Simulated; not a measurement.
C₂H₆B₂O₂. Total charge 0; spin multiplicity 1. The bonds changed during the relaxation, so this is another structure than the one it started from.

```xyz
12

B     1.263   -0.692    1.141
B     0.077   -1.688    0.529
O    -0.732   -0.841   -0.315
C    -0.258    0.384   -0.301
C    -0.961    1.398   -1.112
O     0.744    0.642    0.379
H     2.399   -0.863    0.764
H     1.224   -0.429    2.322
H    -0.311   -2.814    0.553
H    -2.002    1.457   -0.789
H    -0.477    2.366   -1.013
H    -0.965    1.080   -2.157
```

(1) List the harmonic frequencies (cm⁻¹, unscaled) at PBE0-D4/def2-TZVP. (An estimate is asked.)

(2) Is this a minimum?

(3) Give the ideal-gas thermochemistry at 298.15 K and 1 bar (rigid rotor, harmonic oscillator; point group Cs, symmetry number 1).

(4) And at 400, 500, 600, 800 and 1000 K?

(5) Rotational constants (cm⁻¹)?

Answers

(1) The calculation gave: 81, 178, 227, 342, 432, 569, 638, 657, 715, 788, 893, 919, 947, 985, 1010, 1049, 1071, 1093, 1181, 1365, 1447, 1455, 1462, 1699, 2489, 2520, 2669, 3075, 3142, 3198.

(2) Yes, all 30 modes are real.

(3) Zero-point energy 229.1 kJ/mol; H(298) − E = 248.2 kJ/mol; entropy 326.4 J/(mol·K), of which translation 164.1, rotation 108.6, vibration 53.7; G(298) − E = 150.9 kJ/mol. Modes under 100 cm⁻¹ are hindered rotations or soft bends, so the harmonic entropy is rough.

(4) 
| T (K) | H − E (kJ/mol) | S (J/mol/K) | G − E (kJ/mol) |
| --- | --- | --- | --- |
| 400 | 260.2 | 360.8 | 115.9 |
| 500 | 274.5 | 392.6 | 78.2 |
| 600 | 290.9 | 422.4 | 37.5 |
| 800 | 328.3 | 475.9 | -52.5 |
| 1000 | 370.2 | 522.7 | -152.5 |

(5) 0.2556, 0.118, 0.08357.

Wall-clock times of runs on this molecule (12 atoms): PBE0-D4/def2-TZVP relaxation, 41 s; PBE0-D4/def2-TZVP vibrational analysis, 1.9 min. They ran on 4 threads of Arm Neoverse V2 (where recorded). Some hosts were shared, and the program was a development build.
